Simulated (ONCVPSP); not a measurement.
**protactinium (Pa): one change to an ONCV potential, before and after**

protactinium, optimised norm-conserving Vanderbilt (ONCV), made with ONCVPSP 4.0.1 (LDA (Perdew-Zunger), fully relativistic). Core [Xe] 4f14 5d10, reference 5f2 6s2 6p6 6d1 7s2. Waves: 6s+7s: rc 2.50 bohr, ncon 4, nbas 8, qcut 5.8 1/bohr, 2 projectors; 6p: rc 2.10 bohr, ncon 3, nbas 7, qcut 3.2 1/bohr, 2 projectors, debl 1.9 Ha; 6d: rc 3.55 bohr, ncon 4, nbas 8, qcut 4.3 1/bohr, 1 projector; 5f: rc 2.10 bohr, ncon 4, nbas 9, qcut 9.5 1/bohr, 1 projector. Local part: polynomial inside 1.90 bohr (lpopt 5, dvloc0 0 Ha). Core correction: Teter function, fcfact 2, rcfact 1.15.

Open shells are filled in proportion to 2j + 1.

Change: core correction Teter function, parameters optimised by the program.

Cutoffs: the cutoffs (Ha) at which the residual kinetic energy of the hardest occupied pseudo-wave falls to 1 and 0.1 mHa per electron; they do not see the model core or the augmentation charge, which bear on the density cutoff. Errors are all-electron minus pseudo energies relative to the spin-unpolarised reference configuration.

Task: How do hardness, ghosts and transferability respond?

Result: The potential gets neither clearly harder nor softer (31 Ha and 48 Ha → 31 Ha and 48 Ha); of the 3 tests that both files solve, the error grows in 2 and shrinks in 1 by more than 15 % and 0.3 meV (median size 0.5 → 5.4 meV); neither file shows a bound ghost. A model core, the more so a compact one, raises the density cutoff, which this test does not measure.

| quantity | base | changed |
| --- | --- | --- |
| cutoff, loose | 31 Ha | 31 Ha |
| cutoff, tight | 48 Ha | 48 Ha |
| bound ghosts | none | none |
| GHOST(+) flags under 300 eV | s at 72.0 eV, p3/2 at 120.0 eV | s at 72.0 eV, p3/2 at 120.0 eV |
| tests with a reliable result | 3 of 4 | 3 of 4 |
| error for 5f2 6s2 6p6 6d1 7s1, meV [ΔE 6.81 eV] | +0.2 | -5.4 |
| error for 5f2 6s2 6p6 6d1 7s0, meV [ΔE 18.92 eV] | +0.5 | -42 |
| error for 5f3 6s2 6p6 6d1 7s0, meV [ΔE 9.09 eV] | +37 | +4.5 |
| s: phases at 2.53 bohr within 0.05 rad from the reference energy up to (Ha; the scan ends near 5) | 2.6 | 2.6 |
| p3/2: phases at 2.13 bohr within 0.05 rad from the reference energy up to (Ha; the scan ends near 5) | 2.7 | 2.7 |
| p1/2: phases at 2.13 bohr within 0.05 rad from the reference energy up to (Ha; the scan ends near 5) | 2.3 | 2.3 |
| d5/2: phases at 3.60 bohr within 0.05 rad from the reference energy up to (Ha; the scan ends near 5) | 0.6 | 0.6 |
| d3/2: phases at 3.60 bohr within 0.05 rad from the reference energy up to (Ha; the scan ends near 5) | 0.6 | 0.6 |
| f7/2: phases at 2.13 bohr within 0.05 rad from the reference energy up to (Ha; the scan ends near 5) | 1.1 | 1.1 |
| f5/2: phases at 2.13 bohr within 0.05 rad from the reference energy up to (Ha; the scan ends near 5) | 1.1 | 1.1 |
| rms error of d²Exc/dni dnj with the model core, mHa | 6.03 | 1.22 |

Run times: of two timed runs behind this, the shorter took 9.5 s of wall time and the longer 9.8 s, on one thread (processor not recorded).
